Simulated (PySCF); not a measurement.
## ECD: `F[C@H]1C=C[C@H]2C[C@@]12Cl`, C6H6ClF

Molfile (atoms numbered from 1):
```
C6H6ClF
     RDKit          3D

 14 15  0  0  0  0  0  0  0  0999 V2000
    0.9490   -2.0111   -0.4837 F   0  0  0  0  0  0  0  0  0  0  0  0
    0.7678   -0.9911    0.4303 C   0  0  1  0  0  0  0  0  0  0  0  0
    1.5306    0.2457    0.0212 C   0  0  0  0  0  0  0  0  0  0  0  0
    0.7350    1.2952   -0.1336 C   0  0  0  0  0  0  0  0  0  0  0  0
   -0.6853    0.9446    0.1031 C   0  0  1  0  0  0  0  0  0  0  0  0
   -1.2559   -0.0810   -0.8488 C   0  0  0  0  0  0  0  0  0  0  0  0
   -0.6788   -0.5215    0.4580 C   0  0  1  0  0  0  0  0  0  0  0  0
   -1.7135   -1.1938    1.6965 Cl  0  0  0  0  0  0  0  0  0  0  0  0
    1.0971   -1.3937    1.3970 H   0  0  0  0  0  0  0  0  0  0  0  0
    2.5936    0.2058   -0.1300 H   0  0  0  0  0  0  0  0  0  0  0  0
    1.0426    2.2895   -0.4044 H   0  0  0  0  0  0  0  0  0  0  0  0
   -1.3474    1.6547    0.5719 H   0  0  0  0  0  0  0  0  0  0  0  0
   -0.7064   -0.3235   -1.7464 H   0  0  0  0  0  0  0  0  0  0  0  0
   -2.3291   -0.1203   -0.9532 H   0  0  0  0  0  0  0  0  0  0  0  0
  1  2  1  0
  2  3  1  0
  3  4  2  0
  4  5  1  0
  5  6  1  0
  6  7  1  0
  7  8  1  1
  7  2  1  0
  7  5  1  0
  2  9  1  1
  3 10  1  0
  4 11  1  0
  5 12  1  1
  6 13  1  0
  6 14  1  0
M  END
```

The calculation used TDDFT B3LYP/def2-SVPD circular dichroism and optical rotation, one conformer, gas phase (PySCF 2.14.0). Geometry: GFN2-xTB.

States above about 7.2 eV (minus the energy of the highest occupied orbital) lie near or above the ionisation threshold and depend on the basis.

Assign R or S to each stereocentre.

C2 S, C5 R, C7 S.

List the lowest 12 singlet excitations with oscillator and rotatory strengths.

Rotatory strengths R in 10⁻⁴⁰ esu² cm², velocity form and length form (origin at the centre of mass); f in length form.
| state | E (eV) | λ (nm) | f | R (velocity) | R (length) | main |
| --- | --- | --- | --- | --- | --- | --- |
| 1 | 5.59 | 222 | 0.036 | +34.1 | +37.7 | HOMO→LUMO 0.87, HOMO−1→LUMO 0.09 |
| 2 | 6.25 | 199 | 0.038 | -4.6 | -6.5 | HOMO−1→LUMO 0.81 |
| 3 | 6.37 | 195 | 0.013 | -6.4 | -5.1 | HOMO→LUMO+1 0.87 |
| 4 | 6.83 | 182 | 0.027 | -22.9 | -23.8 | HOMO−2→LUMO 0.84, HOMO−3→LUMO 0.09 |
| 5 | 6.90 | 180 | 0.018 | -33.1 | -28.9 | HOMO→LUMO+2 0.59, HOMO−1→LUMO+1 0.33 |
| 6 | 7.02 | 177 | 0.008 | -2.6 | -2.4 | HOMO−1→LUMO+1 0.57, HOMO→LUMO+2 0.36 |
| 7 | 7.41 | 167 | 0.013 | -7.6 | -11.5 | HOMO→LUMO+3 0.76, HOMO→LUMO+4 0.09 |
| 8 | 7.50 | 165 | 0.013 | +4.4 | +4.6 | HOMO→LUMO+4 0.76, HOMO→LUMO+3 0.10 |
| 9 | 7.59 | 163 | 0.007 | +20.3 | +20.3 | HOMO−3→LUMO 0.39, HOMO−2→LUMO+1 0.37 |
| 10 | 7.62 | 163 | 0.002 | -2.6 | -2.0 | HOMO−1→LUMO+2 0.46, HOMO→LUMO+5 0.36 |
| 11 | 7.69 | 161 | 0.008 | +20.8 | +20.5 | HOMO−2→LUMO+1 0.32, HOMO−3→LUMO 0.28 |
| 12 | 7.74 | 160 | 0.067 | -38.5 | -38.4 | HOMO−1→LUMO+2 0.38, HOMO→LUMO+5 0.36 |

Among the states computed, the strongest CD band (largest |R|) is state 12. The largest dissymmetry factor in size, g = 4R/(D+G), with D and G the electric and magnetic dipole strengths, is +0.035 for state 9 (velocity form, f = 0.007), among bands with |R| over 0.5. The mirror image has the same energies and oscillator strengths and all R with the opposite sign.

Run time: a run of the PySCF calculation behind this (14 atoms in its input) took 1.8 min of wall time on one thread of Arm Neoverse V1, with a peak memory of 0.94 GiB. The host was shared, so the time is rough.
